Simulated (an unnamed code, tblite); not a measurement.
Cost and result up the ladder for `CCC(CC(CC(C)c1ccc(Cl)cc1)c1ccc(Cl)cc1)c1ccc(Cl)cc1` (56 atoms). Charge 0, multiplicity 1. Geometry: r2SCAN-D4/def2-SVP.

The unnamed code on 2 threads of AMD EPYC 7R13 on a shared host and a share (18 GiB) of an NVIDIA H100 80GB HBM3; xTB runs through tblite. Times are rough, summed over both states, and most runs start from the orbitals of an earlier one. PBE0-D4/def2-SVP serves as the yardstick here, not as an exact answer. The other state is a doublet.

The xTB rows come from tblite. Single mean-field runs in def2-SVP are fitted with def2-universal-jkfit. HOMO above LUMO, or a gap near zero within one spin, warns that the state may not be the lowest or that an electron is smeared out.

Raw xTB energies of ions are shifted by several eV.

```csv
level,functions,wall time,vertical IE (eV),difference from PBE0-D4/def2-SVP (eV),remarks
GFN2-xTB,158,–,12.17,4.20,–
GFN1-xTB,185,–,13.04,5.07,–
PBE-D4/def2-SVP,553,18 s,7.36,-0.61,gap within one spin near zero (+1 doublet)
LDA (SPW92)/def2-SVP (with forces),553,19 s,7.47,-0.50,gap within one spin near zero (+1 doublet)
PBE0-D4/def2-SVP,553,20 s,7.97,0.00,–
```
